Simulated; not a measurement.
Start from `F[C@H]1O[Si@H]1[GeH3]` and change one atom or group to get `FC1O[SiH2]1`.

PBE0-D4/def2-TZVP geometries, multiplicity 1.

Scalar relativity is left out up to krypton.

| property | `F[C@H]1O[Si@H]1[GeH3]` |
| --- | --- |
| HOMO–LUMO gap (ωB97M-V/def2-TZVPP) / eV | 10.36 |
| size of the dipole moment (B3LYP/def2-TZVPP) / D | 2.47 |
| HOMO energy (PBE0/def2-TZVPP) / eV | -7.48 |
| size of the dipole moment (ωB97M-V/def2-TZVPP) / D | 2.53 |
| LUMO energy (B3LYP/def2-TZVPP) / eV | -1.34 |
| LUMO energy (PBE/def2-TZVPP) / eV | -1.92 |

Q: Give the same properties after the change, and the shifts. (Best estimate.)

A: The calculation gave: 
```csv
property,`FC1O[SiH2]1`,shift
HOMO–LUMO gap (ωB97M-V/def2-TZVPP) / eV,10.77,0.41
size of the dipole moment (B3LYP/def2-TZVPP) / D,2.61,0.14
HOMO energy (PBE0/def2-TZVPP) / eV,-7.65,-0.17
size of the dipole moment (ωB97M-V/def2-TZVPP) / D,2.67,0.14
LUMO energy (B3LYP/def2-TZVPP) / eV,-1.15,0.19
LUMO energy (PBE/def2-TZVPP) / eV,-1.73,0.19
```

With PBE0 the HOMO falls by 0.17 eV and the LUMO rises by 0.24 eV, so the gap widens by about 0.41 eV. PBE moves the HOMO by -0.13 eV and ωB97M-V by -0.21 eV. The zero-point energy changes by -41.0 kJ/mol with -9 modes. Dipoles are sizes alone; their direction can turn.

B3LYP here is the variant with VWN-RPA as its local correlation; programs differ in this.

Positive LUMOs are unbound, so they and the gaps depend on the basis.

Wall times of runs on species here (7 to 10 atoms): PBE0-D4/def2-TZVPP single point (2 runs), 2.2 to 3.9 s each; B97M-V/def2-TZVPP single point (2 runs), 8 to 11 s each; PBE0-D4/def2-TZVP relaxation (2 runs), 21 to 77 s each; PBE0-D4/def2-TZVP vibrational analysis (2 runs), 78 s to 3 min each. They ran on 2 to 4 threads of Arm Neoverse V1 (where recorded). Some hosts were shared, so the times are rough. The program was a development build.
